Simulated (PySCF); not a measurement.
Structure elucidation problem

The spectra below were simulated for a compound C₃H₁₁F₃Si₃.

¹H NMR (500 MHz, computed): δ 3.59 (s, 6H), 1.79 (m, 2H), 0.32 (s, 3H).

¹³C{¹H} NMR (computed): δ 137.9 (C), 28.8 (CH2), -2.1 (CH3).

PySCF 2.14 calculation with shieldings: GIAO PBE0/pcSseg-1 and geometry: GFN2-xTB; one computed conformer, isolated molecule, non-relativistic Hamiltonian, averaged over atoms made equivalent by symmetry, fast rotation or ring inversion.

Shifts are taken against calculated references (same method and geometry level): TMS for ¹H (σ = 31.72 ppm), ¹³C (σ = 186.93 ppm).

Question: Propose a structure and justify it.

Answer: 
The formula gives 0 degrees of unsaturation. 3 carbon signals for 3 carbons: no two carbons are equivalent. Carbon types of the structure: 1 × C, 1 × CH2, 1 × CH3, leaving 6 H on heteroatoms. δC 137.9: CF3 carbon; 3 electronegative neighbours deshield it. δC 28.8: sp3 CH2 bonded to Si. δC -2.1: methyl carbon bonded to Si; an electropositive neighbour leaves it electron-rich and shielded. δH 3.59: hydrogen on a silicon bonded to Si. δH 1.79: hydrogen on an sp3 CH2 bonded to Si. δH 0.32: hydrogen on a methyl carbon bonded to Si; an electropositive neighbour shields it, as in TMS itself.

The compound is `InChI=1S/C3H11F3Si3/c1-9(7,8)2-3(4,5)6/h2H2,1,7-8H3`.

This is the structure that produced the data.

Splittings by ¹⁹F in the carbon and heteronuclear signals aren't shown, as no couplings were computed. Shifts are as computed. Against solution values, carbons near 30 ppm lie about +3 ppm off and those near 130 ppm about +5 ppm. Of 1309 compounds with measured shifts, 239 miss one by over three times the rms of a fit or turn the order of signals round; such compounds aren't used in these exercises. No couplings were computed; multiplicities are counted from neighbouring protons, with m where these are inequivalent, close in shift, in a saturated or five-membered ring or joined by F or P, and br s for small geminal =CH2 splittings.

The PBE0/pcSseg-1 NMR shielding run behind this (20 atoms in its input) took 62 s on one thread of Arm Neoverse V1, with a peak memory of 1 GiB. The host was shared with other jobs, which can slow a run.
